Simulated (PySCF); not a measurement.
**Computed properties of C2H10FNSi2, SMILES FC[SiH2]NC[SiH3]**

C2H10FNSi2, SMILES FC[SiH2]NC[SiH3]. The structure is a stationary point at B3LYP-D3(BJ)/def2-SVP. This is a generated structure with no PubChem entry under its InChIKey; it may be hypothetical. Other conformers were not sampled. All values are computed for the isolated molecule unless a solvent is named; none is compared with measurement here.

**Structure.** All 42 harmonic modes at B3LYP-D3(BJ)/def2-SVP (PySCF) are real, so it is a minimum. With heavy atoms numbered as in [F:1][CH2:2][SiH2:3][NH:4][CH2:5][SiH3:6], the shortest bond between them is F1–C2 at 1.395 Å and the longest C2–Si3 at 1.906 Å.

**Vibrations.** The strongest infrared lines (harmonic, unscaled, degenerate partners summed) lie at 923 cm⁻¹ (538 km/mol, H 81 %, Si 14 %), 2213 cm⁻¹ (140 km/mol, H 96 %), 2243 cm⁻¹ (121 km/mol, H 97 %). The softest mode is at 29 cm⁻¹ and the zero-point energy is 72.7 kcal/mol.

**Electronic structure.** B3LYP/def2-TZVP (PySCF) places the frontier levels at -6.55 and 0.03 eV, a gap of 6.58 eV, and gives a dipole moment of 1.12 D and a mean polarisability of 87.6 bohr³. PBE/def2-TZVP (PySCF) at the same geometry gives -5.46 and -0.57 eV, so its gap is 1.69 eV narrower. An orbital gap is neither the optical nor the fundamental gap.

**Excitations.** TDA-PBE0/def2-SVPD (PySCF) has S1 at 5.62 eV (220 nm, f = 0.004, weak); the most intense of the 6 singlets computed lies at 6.61 eV (f = 0.06). T1 (TDA) is at 5.37 eV, 0.25 eV under S1. TDA-PBE/def2-SVPD (PySCF) puts S1 at 4.90 eV. No vertical singlet excitation falls in the visible range (under 3.1 eV).

**NMR.** GIAO shifts at B3LYP/pcSseg-1 (PySCF) (non-relativistic, atoms alike by connectivity averaged): ¹³C from 30.8 to 81.4 ppm against TMS; ¹H from 0.4 to 4.7 ppm against TMS; ²⁹Si from -65.3 to -34.2 ppm against TMS; ¹⁹F at -302.8 ppm against CFCl3.

**Solvation.** SMD-B3LYP/6-31G* (PySCF) gives 0.8 kcal/mol in water, -4.3 kcal/mol in ethanol, -3.7 kcal/mol in chloroform (1 M in both phases, gas-phase geometry); of these solvents ethanol holds the molecule best.
